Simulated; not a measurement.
Reactions of `FB(S)O[SiH3]`.

Program: an electronic-structure code. Geometries: PBE0-D4/def2-TZVP. ΔE: electronic, gas phase. CBS: MP2 limit from def2 TZ/QZ plus the TZ coupled-cluster correction, frozen cores. This one scheme is used for every species, atoms too. DFT in def2-TZVPP. No spin–orbit coupling; open shells (•) take unrestricted orbitals. Spin–orbit coupling would lower the free atoms: a little for F. One conformer a species, not always the lowest.

```
                                                                 reaction  HF/CBS(def2) (eV)  MP2/CBS(def2) (eV)  LDA (SPW92) (eV)  CCSD(T)/CBS(def2) (eV)
                                    `FB(S)O[SiH3]` + H₂ → `FBS` + silanol               1.07                1.18              1.19                    1.14
                                     `FB(S)O[SiH3]` → `[SiH3]O[B]S`• + F•               5.51                7.61              8.23                    7.28
                                  `FB(S)O[SiH3]` + H₂ → `[SiH3]OBS` + H–F               1.27                1.21              1.28                    1.20
`FB(S)O[SiH3]` + `B[N]1[CH2][AlH]1` → `[SiH3][N]1[CH2][AlH]1` + `BOB(F)S`               0.44                0.44              0.46                    0.43
```

Largest T1 diagnostic: 0.016, for `[SiH3]O[B]S`•.

Wall times of runs on species here (2 to 10 atoms): PBE0-D4/def2-TZVPP single point (10 runs), 0.05 to 4.8 s each; PBE0-D4/def2-TZVP vibrational analysis (10 runs), 0.15 s to 3.4 min each. They ran on 2 to 4 threads of various Arm Neoverse processors (where recorded). Some hosts were shared, so the times are rough. The program was a development build.
